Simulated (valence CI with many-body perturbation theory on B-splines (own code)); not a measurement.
The numbers below are computed, except where a source is named.
Cf XVII: magnetic and hyperfine properties of the levels

Method: relativistic CI+MBPT: four valence electrons over a frozen Dirac-Fock core [Xe] 4f14 5d10, a basis of 8 s, 8 p, 9 d, 9 f, 6 g, 3 h, 2 i functions for each j, with the one-electron correlation potential Σ1 (screened to all orders), the two-electron term Σ2, the three-electron term Σ3, Breit, model QED; selected single and double excitations, second order for the rest, scaled by the run's own slope (own B-spline code, finite nucleus).

No measured levels were compared; by estimate terms of the open shell hold to a few per cent of their energy, and close levels can change places; configurations with another count of f electrons can be misplaced by thousands of cm⁻¹. Core correlation moves these levels by up to 22000 cm⁻¹, and in measured spectra 5 to 20 % of such shifts remained as error; rates that hang on mixing are uncertain with them.

A/g_I is the dipole constant over the nuclear g factor μ/I (μ in nuclear magnetons, uniformly magnetised nucleus), B/Q the quadrupole constant per barn. Both hold the static response of the core; the bare values leave it out. Large factors of s and p1/2 electrons are usually good to 5 to 10 %; those of open d and f shells near neutrality can be off by tens of per cent, and small factors of p3/2, d and f electrons come from cancelling terms and can be off by a factor of two or in sign, in half-filled shells by more. B is blank for J = 1/2, where it vanishes, and for nearly pure S terms. Energies count from the lowest level. Levels with J = 0 are left out.

Levels are named by their leading jj configuration (3d3/2^4 stands for four electrons in 3d with j = 3/2), which in mixed levels can hold well under half, so a name can repeat and another be missing. Letters in brackets count levels of one name in rising energy.

```tsv
Level	E (cm⁻¹)	g	A/g_I (MHz)	A/g_I bare	B/Q (MHz/b)	B/Q bare
(5f5/2 6s^2 6p1/2) J=3	0.0	0.828	31000	29500	1750	1050
(5f5/2 6s^2 6p1/2) J=2	4764	0.843	-19500	-18100	-286	-257
(5f5/2^2 6s^2) J=4	7075	0.850	2280	2430	2760	2040
(5f5/2^2 6s^2) J=2	21549	0.757	-5650	-5390	-298	-442
(5f7/2 6s^2 6p1/2) J=4	22545	1.048	13800	13300	634	144
(5f7/2 6s^2 6p1/2) J=3	23288	1.173	-17200	-15700	422	-95.5
(5f5/2 5f7/2 6s^2) J=5	26208	1.032	1250	1570	3430	2400
(5f5/2 5f7/2 6s^2) J=3	34083	1.098	-2370	-1820	-152	-359
(5f5/2 5f7/2 6s^2) J=4	38783	1.117	9370	9390	288	-349
(5f5/2 5f7/2 6s^2) J=6	40191	1.137	1090	1620	4630	3120
(5f5/2 5f7/2 6s^2) J=2	47174	1.160	1010	1460	-1670	-1290
(5f7/2^2 6s^2) J=4	53305	1.121	1430	1720	-602	-506
(5f5/2 5f7/2 6s^2) J=1	53899	1.500	483	1020	1160	815
(5f7/2^2 6s^2) J=6	58849	1.027	1260	1410	6810	4850
(5f7/2^2 6s^2) J=2	69866	1.271	805	1600	-2480	-1710
(5f5/2^2 6s 6p1/2) J=4 [a]	210540	0.701	-26700	-25100	3060	2430
(5f5/2 6s^2 6p3/2) J=3	210940	0.976	3750	3510	-2650	-2690
(5f5/2 6s^2 6p3/2) J=2	214670	0.963	18400	17300	-2050	-1870
(6s^2 6p1/2 6p3/2) J=1	215220	1.494	-34000	-33100	11900	10800
(5f5/2^2 6s 6p1/2) J=2 [a]	218590	0.573	-48200	-45500	802	953
(5f5/2 6s^2 6p3/2) J=4	221230	1.095	4020	3850	20200	17800
(5f5/2^2 6s 6p1/2) J=5	225240	0.950	42400	40100	-1680	-1880
(5f5/2 6s^2 6p3/2) J=1	226090	0.503	-4210	-2890	3340	2880
(6s^2 6p1/2 6p3/2) J=2	227110	1.126	29200	27500	7800	6900
(5f5/2^3 6s) J=4	228120	0.677	-44900	-42500	799	500
(5f5/2 6s 6p1/2^2) J=3	229840	1.032	78800	74300	-1310	-1190
(5f5/2 6s 6p1/2^2) J=2	231700	0.924	9550	9120	222	-130
(5f5/2^2 6s 6p1/2) J=1 [a]	233280	0.382	-154000	-145000	-401	-433
(5f5/2^2 6s 6p1/2) J=3 [a]	234050	0.677	-80800	-76000	-2400	-2690
(5f5/2^3 6s) J=5	235530	0.946	26300	24900	510	95.8
(5f7/2 6s^2 6p3/2) J=3	236180	1.168	1010	1390	-15000	-14100
(5f5/2 5f7/2 6s 6p1/2) J=3 [a]	236480	1.102	26200	25000	-1370	-1370
(5f5/2^2 6s 6p1/2) J=4 [b]	236810	0.992	25100	23900	5410	4500
(5f7/2 6s^2 6p3/2) J=5	237830	1.199	3460	3350	27200	23900
(5f5/2 5f7/2 6s 6p1/2) J=5 [a]	238260	1.085	30700	29300	-675	-1190
(5f5/2 5f7/2 6s 6p1/2) J=4 [a]	238390	1.115	14700	14400	-382	-583
(5f5/2^2 6s 6p1/2) J=2 [b]	238590	0.841	11900	11400	1900	1600
```

Run time: the run behind this needed 7.5 min of wall time on one thread of Intel Xeon at 2.3 GHz. The host was shared, so the time is rough.
